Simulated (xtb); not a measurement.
HF5OW, charge -1, doublet, at a GFN2-xTB geometry (such geometries of metal compounds can be far from the true shape) (the multiplicity is a formal guess).

Input for xtb:
```
$ xtb mol.xyz --gfn 0 --chrg -1 --uhf 1 --alpb acetonitrile --json

# file mol.xyz
8

W      0.00505346    -0.01037942     0.00239988
F     -0.80375424     1.65085138    -0.38170169
F      1.53224584     0.98657810     0.83391000
F      0.91685744     0.08254296    -1.78019062
F     -0.95289235    -0.00852994     1.76307770
F     -1.56828075    -0.91256508    -0.85102292
O      0.78841096    -1.61933741     0.37441518
H      1.20117308    -2.46712009     0.57043530
```

Q: Estimate the partial charges in atom order that GFN0-xTB with ALPB(acetonitrile) (xtb) returns for this input.

A: W1 1.61, F2 -0.41, F3 -0.38, F4 -0.38, F5 -0.38, F6 -0.38, O7 -1.12, H8 0.42

Q: Estimate the total energy that GFN0-xTB with ALPB(acetonitrile) returns for this input.

A: -27.5710 Eh
